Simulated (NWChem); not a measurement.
System: C₂H₁₀AlN; SMILES of its parts N(C)C.[AlH3]

Here is an NWChem input.

```
start job
memory heap 200 mb stack 900 mb global 1100 mb
geometry units angstroms noautosym nocenter noautoz
  Al    -0.000110    -1.541194    -0.026325
  H      1.372745    -1.950961     0.706518
  H     -1.372958    -1.950993     0.706525
  H     -0.000118    -1.509699    -1.635152
  C     -1.220964     1.135676    -0.139894
  N     -0.000184     0.493667     0.357813
  C      1.221072     1.135687    -0.138657
  H     -1.249374     2.209380     0.110613
  H     -1.262003     1.023109    -1.232795
  H     -2.098579     0.633783     0.289048
  H     -0.000677     0.547829     1.378586
  H      1.249461     2.209272     0.112361
  H      1.262930     1.023649    -1.231582
  H      2.098292     0.633452     0.290690
end
basis spherical
  Al library def2-svp
  H library def2-svp
  C library def2-svp
  N library def2-svp
end
dft
  xc b3lyp
  iterations 150
  mulliken
end
task dft energy
esp
  recalculate
  probe 0.07
  range 0.3
  factor 1.0
  spacing 0.02
end
task esp
```

All runs use the structure optimised with PBE0/def2-SVP. No frequency run checked for a minimum.

Atomic charges in e: unrestrained fits to the electrostatic potential beside Mulliken populations; buried atoms are poorly determined by the fit.

Atoms are numbered as in the input.

What results follow from this input? (B3LYP/def2-SVP.) Quantities: ESP Al1; Mulliken Al1; ESP C5; Mulliken C5; ESP N6; Mulliken N6; ESP C7; Mulliken C7; relative RMS misfit of the potential (%).


- ESP Al1 = 0.48
- Mulliken Al1 = 0.38
- ESP C5 = -0.01
- Mulliken C5 = 0.10
- ESP N6 = 0.14
- Mulliken N6 = -0.36
- ESP C7 = -0.02
- Mulliken C7 = 0.10
- relative RMS misfit of the potential (%) = 21
